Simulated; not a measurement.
Input (RI-MP2/def2-QZVPPD): A basis named .json is the Basis Set Exchange file of that set.

Input:
```yaml
crystal:
  periodic: [false, false, false]
  atoms:
    - {symbol: Ge, position_ang: [-0.00117794, -0.00066181, 0.04572453]}
    - {symbol: H, position_ang: [-0.00593603, -1.32670919, -0.75158690]}
    - {symbol: H, position_ang: [0.04363002, 1.34788725, -0.71159804]}
basis:
  gaussian:
    orbitals: def2-QZVPPD.json
    fitting: {mean_field: def2-universal-jkfit, correlation: def2-QZVPPD-RIFIT.json}
total_charge: 1
magnetization: {spin_polarized: true, initial_magnetization: 1}
correlation: {method: mp2, electrons: outside_noble_gas}
```

End of the output:

```
integrals: 0.09 GiB planned
302 factors; integrals over basis functions are off by at most 2.8e0 eV
444 factors; integrals over basis functions are off by at most 7.2e0 eV
mean field: 0.34 GiB planned
mean field evaluation 1: about -56496.4846 eV, gradient 8.3e0 eV
mean field evaluation 2: about -56496.9670 eV, gradient 3.4e0 eV
mean field evaluation 4: about -56497.0493 eV, gradient 5.2e-1 eV
mean field evaluation 8: about -56497.0522 eV, gradient 1.6e-6 eV
mean field -56497.05222890 eV, -2076.2283743348 hartree, gradient 1.6e-6 eV, S^2 0.758202; 0 other end points of the search recorded, 0 dependent functions left out
14 core orbitals not correlated
reference -56497.05222890 eV, -2076.2283743348 hartree; 3, 2 occupied and 144, 145 virtual orbitals, 444 factors
second order -2.11369955 eV of doubles, -0.00000000 eV of singles
Total energy: -56499.16592845 eV, -2076.3060513605 hartree
```
